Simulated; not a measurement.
Input (B3LYP-D3(BJ)/def2-TZVP):

Input:
```yaml
crystal:
  periodic: [false, false, false]
  atoms:
    - {symbol: Se, position_ang: [0.00439519, 0.68972007, 0.00908362]}
    - {symbol: H, position_ang: [-1.02450522, -0.31829012, -0.01257048]}
    - {symbol: H, position_ang: [1.01274862, -0.33697163, -0.03230283]}
basis:
  gaussian:
    orbitals: def2-TZVP
hamiltonian:
  xc: b3lyp
  dispersion: d3bj
total_charge: -1
magnetization: {spin_polarized: true, initial_magnetization: 1}
relax: {f_tol: 0.002, max_steps: 150}
```

End of the output:

```
these checks for a lower state are left out or cut short: starts, cluster_reference, orbital_swaps, neighbouring_geometries, increment
integrals: 0.01 GiB planned
453 factors; integrals over basis functions are off by at most 2.9e-4 eV
mean field: 0.20 GiB planned
mean field evaluation 160: about -65382.2362 eV, gradient 2.6e-4 eV
mean field -65382.23615593 eV, -2402.7528610591 hartree, gradient 1.6e-5 eV, S^2 0.754694; 0 other end points of the search recorded, 0 dependent functions left out
the calculation of the forces begins
reference -65382.23636113 eV, -2402.7528686000 hartree; 19, 18 occupied and 41, 42 virtual orbitals, 453 factors
relax step   9: F+E_penalty+E_count = -65382.29089927 eV  Δ(F+E_penalty+E_count) = -3.127e-2 eV  max|allowed force component| = 4.600e-1 eV/Å  Δτ_max = 0.0558 Å  (32 SCF iters, accepted)
these checks for a lower state are left out or cut short: starts, cluster_reference, orbital_swaps, neighbouring_geometries, increment
integrals: 0.01 GiB planned
453 factors; integrals over basis functions are off by at most 2.9e-4 eV
mean field: 0.20 GiB planned
mean field -65382.26035005 eV, -2402.7537501764 hartree, gradient 1.4e-5 eV, S^2 0.754833; 0 other end points of the search recorded, 0 dependent functions left out
the calculation of the forces begins
reference -65382.26055792 eV, -2402.7537578157 hartree; 19, 18 occupied and 41, 42 virtual orbitals, 453 factors
relax step  10: F+E_penalty+E_count = -65382.31455999 eV  Δ(F+E_penalty+E_count) = -2.366e-2 eV  max|allowed force component| = 9.721e-2 eV/Å  Δτ_max = 0.1058 Å  (32 SCF iters, accepted)
these checks for a lower state are left out or cut short: starts, cluster_reference, orbital_swaps, neighbouring_geometries, increment
integrals: 0.01 GiB planned
452 factors; integrals over basis functions are off by at most 2.9e-4 eV
mean field: 0.20 GiB planned
mean field -65382.26205956 eV, -2402.7538129999 hartree, gradient 1.8e-5 eV, S^2 0.754797; 0 other end points of the search recorded, 0 dependent functions left out
the calculation of the forces begins
reference -65382.26226822 eV, -2402.7538206680 hartree; 19, 18 occupied and 41, 42 virtual orbitals, 452 factors
relax step  11: F+E_penalty+E_count = -65382.31617588 eV  Δ(F+E_penalty+E_count) = -1.616e-3 eV  max|allowed force component| = 1.288e-2 eV/Å  Δτ_max = 0.0304 Å  (34 SCF iters, accepted)
these checks for a lower state are left out or cut short: starts, cluster_reference, orbital_swaps, neighbouring_geometries, increment
integrals: 0.01 GiB planned
452 factors; integrals over basis functions are off by at most 2.9e-4 eV
mean field: 0.20 GiB planned
mean field -65382.26216838 eV, -2402.7538169991 hartree, gradient 7.9e-6 eV, S^2 0.754792; 0 other end points of the search recorded, 0 dependent functions left out
the calculation of the forces begins
reference -65382.26237724 eV, -2402.7538246744 hartree; 19, 18 occupied and 41, 42 virtual orbitals, 452 factors
relax step  12: F+E_penalty+E_count = -65382.31625109 eV  Δ(F+E_penalty+E_count) = -7.521e-5 eV  max|allowed force component| = 1.543e-3 eV/Å  Δτ_max = 0.0079 Å  (27 SCF iters, accepted)
integrals: 0.01 GiB planned
452 factors; integrals over basis functions are off by at most 2.9e-4 eV
mean field: 0.20 GiB planned
mean field evaluation 192: about -65382.2458 eV, gradient 6.8e-1 eV
mean field -65382.26216838 eV, -2402.7538169991 hartree, gradient 7.9e-6 eV, S^2 0.754792; 1 other end points of the search recorded, 0 dependent functions left out
the calculation of the forces begins
reference -65382.26237724 eV, -2402.7538246744 hartree; 19, 18 occupied and 41, 42 virtual orbitals, 452 factors
Total energy: -65382.31645995 eV, -2402.7558121772 hartree
Atom 0 at     0.234622     0.943892     0.014818 Å, force    -0.000123     0.000361     0.000012 eV/Å
Atom 1 at    -1.380539    -0.692052    -0.020839 Å, force    -0.001419    -0.000340     0.000003 eV/Å
Atom 2 at     1.138556    -0.217381    -0.029769 Å, force     0.001543    -0.000021    -0.000015 eV/Å
Dipole moment:     0.436755     0.371289     0.007433 e Å
```
